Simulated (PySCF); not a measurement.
Geometry (Å), atoms numbered from 1 in this order:
```xyz
20

Si   -1.887    2.411   -0.021
O    -0.551    1.779   -0.762
Si    0.322    0.468   -1.269
O    -0.594   -0.906   -1.134
Si   -1.760   -1.747   -0.314
C     1.825    0.248   -0.215
C     1.720   -0.485    1.102
C     2.417   -1.132   -0.045
H    -1.938    3.875   -0.301
H    -1.819    2.194    1.455
H    -3.129    1.765   -0.545
H     0.638    0.667   -2.706
H    -2.813   -2.202   -1.266
H    -1.142   -2.934    0.347
H    -2.384   -0.879    0.733
H     2.546    1.073   -0.236
H     0.747   -0.883    1.407
H     2.321   -0.112    1.935
H     3.507   -1.219   -0.011
H     1.915   -1.969   -0.541
```

Calculated, not measured (PySCF): shieldings: GIAO CAM-B3LYP/pcSseg-1, structure optimised with PBE0-D3(BJ)/def2-SVP. Isolated molecule, non-relativistic, rapidly exchanging positions averaged, one conformer.

Chemical shifts δ = σref − σ; TMS for $^{13}$C and $^{1}$H and $^{29}$Si; H2O for $^{17}$O, all at this level.

| atoms | nucleus | count | δ (ppm) |
| --- | --- | --- | --- |
| H18/H19 | $^{1}$H | 2 | 0.59 |
| O2/O4 | $^{17}$O | 2 | 41.9 |
| H17/H20 | $^{1}$H | 2 | 0.38 |
| Si3 | $^{29}$Si | 1 | ? |
| H9/H10/H11/H13/H14/H15 | $^{1}$H | 6 | 4.99 |
| C6 | $^{13}$C | 1 | -2.0 |
| C7/C8 | $^{13}$C | 2 | 1.3 |
| H16 | $^{1}$H | 1 | ? |
| Si1/Si5 | $^{29}$Si | 2 | ? |
| H12 | $^{1}$H | 1 | 4.76 |

**Question.** Complete the table.

**Answer.** 
- H16: -0.46 ppm, hydrogen on a three-membered-ring carbon; cyclopropane-type protons are shielded by the ring
- Si3: -29.0 ppm, silicon bonded to C, 2 O, H
- Si1/Si5: -44.2 ppm, silicon bonded to O, 3 H

Shifts are as computed, not scaled to solution data. Of 1309 compounds with measured shifts, 239 miss one by over three times the rms of a fit or turn the order of signals round; such compounds aren't used in these exercises. Experimental scales use liquid or dissolved standards, which lie at an offset from isolated H2O (liquid H2O: subtract about 36 ppm).

Time and hardware: the CAM-B3LYP/pcSseg-1 NMR shielding run behind this (20 atoms in its input) needed 1.7 min of wall time on one thread of Arm Neoverse N1, with a peak memory of 1.2 GiB. The host was shared with other jobs.
